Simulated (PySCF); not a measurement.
Compound: C9H8ClN.
Atom-mapped SMILES: `[CH2:1]=[CH:2]/[N:3]=[CH:4]\[c:5]1[cH:6][cH:7][cH:8][cH:9][c:10]1[Cl:11]` (hydrogens: H12, H13 on C1; H14 on C2; H15 on C4; H16 on C6; H17 on C7; H18 on C8; H19 on C9)

Geometry (PBE0-D3(BJ)/def2-SVP, Å), atoms numbered from 1 in this order:
```xyz
19
C9H8ClN angstrom
C      2.5802    0.2858   -1.2600
C      2.6559   -0.5826   -0.2423
N      2.1120   -1.8549   -0.2103
C      0.8771   -2.1471   -0.2600
C     -0.2951   -1.2433   -0.1916
C     -0.3000   -0.0944    0.6131
C     -1.4312    0.7026    0.7310
C     -2.5925    0.3667    0.0343
C     -2.6199   -0.7690   -0.7681
C     -1.4806   -1.5654   -0.8713
Cl    -1.5477   -2.9684   -1.8912
H      3.1520    1.2148   -1.2367
H      1.9796    0.0704   -2.1474
H      3.3090   -0.3664    0.6138
H      0.6278   -3.2157   -0.3431
H      0.6071    0.1657    1.1604
H     -1.4088    1.5885    1.3690
H     -3.4859    0.9898    0.1171
H     -3.5179   -1.0495   -1.3208
```

Computed with PySCF, PBE0-D3(BJ)/def2-SVP geometry optimisation, gas phase.

Take the most abundant isotopes and a rigid rotor. The values belong to one conformer with, in the numbering `[CH2:1]=[CH:2]/[N:3]=[CH:4]\[c:5]1[cH:6][cH:7][cH:8][cH:9][c:10]1[Cl:11]`, C1–C2–N3–C4 -64°, N3–C4–C5–C6 -35°.

Give the principal moments of inertia and the rotational constants in MHz.

Ia = 390.25, Ib = 637.01, Ic = 920.00 u·Å²; 505379 MHz·u·Å²/I gives A = 1295, B = 793.4, C = 549.3 MHz.

Classify the top.

An asymmetric top: κ = (2 × 793.4 − 1295 − 549.3)/(1295 − 549.3) = -0.35.

What does the inertial defect say?

Not planar: Δ = Ic − Ia − Ib = -107.26 u·Å². For a rigid frame Δ = −2 Σ m c², so Σ m c² = 53.63 u·Å² lies off the ab plane: 10.58 from hydrogen and 43.05 from heavier atoms. The atom farthest from that plane is 2.00 Å away.

List the rotational levels J(Ka,Kc) to J = 4 (K).

Above 0(0,0), as E/k:
J = 1: 1(0,1) 0.064, 1(1,1) 0.089, 1(1,0) 0.100
J = 2: 2(0,2) 0.190, 2(1,2) 0.206, 2(1,1) 0.241, 2(2,1) 0.313, 2(2,0) 0.316
J = 3: 3(0,3) 0.371, 3(1,3) 0.380, 3(1,2) 0.449, 3(2,2) 0.506, 3(2,1) 0.522, 3(3,1) 0.658, 3(3,0) 0.658
J = 4: 4(0,4) 0.605, 4(1,4) 0.609, 4(1,3) 0.722, 4(2,3) 0.761, 4(2,2) 0.801, 4(3,2) 0.921, 4(3,1) 0.925, 4(4,1) 1.126, 4(4,0) 1.126
Those of J = 1 are B + C, A + C and A + B.

Which types of transition are allowed, and where do some lines up to J = 2 fall?

The dipole components are |μa| = 1.26 D, |μb| = 2.55 D, |μc| = 0.03 D. The squared components, which scale the intensities, stand as 0.25 : 1.00 : 0.00 (a : b : c). Some lines, for components of 0.1 D or more:

| type | branch | J(Ka,Kc) | MHz | lower level (cm⁻¹) |
| --- | --- | --- | --- | --- |
| a | Q | 2(1,1) ← 2(1,2) | 732 | 0.143 |
| b | Q | 1(1,0) ← 1(0,1) | 746 | 0.045 |
| b | Q | 2(1,1) ← 2(0,2) | 1059 | 0.132 |
| a | R | 1(0,1) ← 0(0,0) | 1343 | 0.000 |
| b | Q | 2(2,0) ← 2(1,1) | 1575 | 0.167 |
| b | R | 1(1,1) ← 0(0,0) | 1844 | 0.000 |
| b | R | 2(0,2) ← 1(1,1) | 2114 | 0.062 |
| b | Q | 2(2,1) ← 2(1,2) | 2237 | 0.143 |
| a | R | 2(1,2) ← 1(1,1) | 2441 | 0.062 |
| a | R | 2(0,2) ← 1(0,1) | 2616 | 0.045 |
| a | R | 2(1,1) ← 1(1,0) | 2929 | 0.070 |
| b | R | 2(1,2) ← 1(0,1) | 2943 | 0.045 |
| b | R | 2(2,1) ← 1(1,0) | 4434 | 0.070 |
| b | R | 2(2,0) ← 1(1,1) | 4748 | 0.062 |

Estimate the classical rotational partition function at 100 K, 200 K and 500 K.

Point group C1, symmetry number σ = 1; q = (√π/σ)·√((kT/h)³/(ABC)), k/h = 20836.6 MHz/K: 224000 at 100 K, 635000 at 200 K, 2510000 at 500 K.

Whether it is a minimum is left open (no frequencies). Zero-point vibration and centrifugal distortion are left out. Quadrupole hyperfine structure (14N, 35Cl) is left out.

Run time: the PBE0-D3(BJ)/def2-SVP geometry optimisation behind this (19 atoms in its input) took 6.1 min of wall time on one thread (processor not recorded).
